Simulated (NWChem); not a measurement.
|  | SMILES | formula | geometry optimised at |
|---|---|---|---|
| A | [CH3][W](=[NH])(=[O])[F] | CH4FNOW | PBE0/def2-SVP |
| B | [NH2][Sn][OH] | SnNH3O, singlet | PBE0/def2-SVP |
| C | [Ge]([I])[Br] | GeIBr, singlet | PBE0/def2-SVP |
| D | [Sn]([OH])[SiH3] | SnSiH4O, singlet | PBE0/def2-SVP |

Question: Rank by dipole moment, lowest first, as NWChem gives it at MN15/def2-SVP; def2 core potentials past Kr. Flexible species stand in one conformer each, which need not be the lowest.

Answer: D (0.97 D), C (1.50 D), A (2.12 D), B (2.40 D)
